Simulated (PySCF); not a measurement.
## ¹⁹F chemical shifts

Calculated, not measured (PySCF 2.14.0 with density-fitted response routines): shieldings: GIAO PBE0/pcSseg-1, GFN2-xTB geometry. One computed conformer, no solvent model, non-relativistic, rapidly exchanging positions averaged.

Shieldings were converted by a linear fit to measured shifts: ¹⁹F: δ = 146.13 − 0.903σ +14.6 on sp3 carbon (rms 6.0 ppm, 223 shifts, 7.0 ppm with the 5 outliers that the fit left out vs CFCl3, solution or neat liquid). Occasional misses reach two or three times the rms, and more in compound classes unlike the fitted ones.

Q: Order these by ¹⁹F shift, lowest first.
A. O=C[C@@H](F)C[SiH3]
B. CO[C@@]1(F)C[SiH2]1
C. CO[C@@H]1[SiH2][C@@H]1F
D. CC(C)CC(=O)F
E. CC#C[C@@H](CCl)C(F)(F)F
F. C=C[C@H](F)[SiH2]O

A: C (-250.8 ppm, fluorine on an sp3 carbon), F (-232.5 ppm, fluorine on an sp3 carbon), A (-181.2 ppm, fluorine on an sp3 carbon), B (-140.7 ppm, fluorine on an sp3 carbon), E (-71.1 ppm, fluorine of a CF3 group), D (45.6 ppm, fluorine bonded to C).

Time and hardware: 6 timed runs behind this (PBE0/pcSseg-1 NMR shielding; inputs of 13 to 16 atoms) needed 11 to 45 s of wall time each (median 24 s), on one thread of various AMD EPYC, Arm Neoverse and Intel Xeon processors. The hosts were shared with other jobs, which can slow a run.
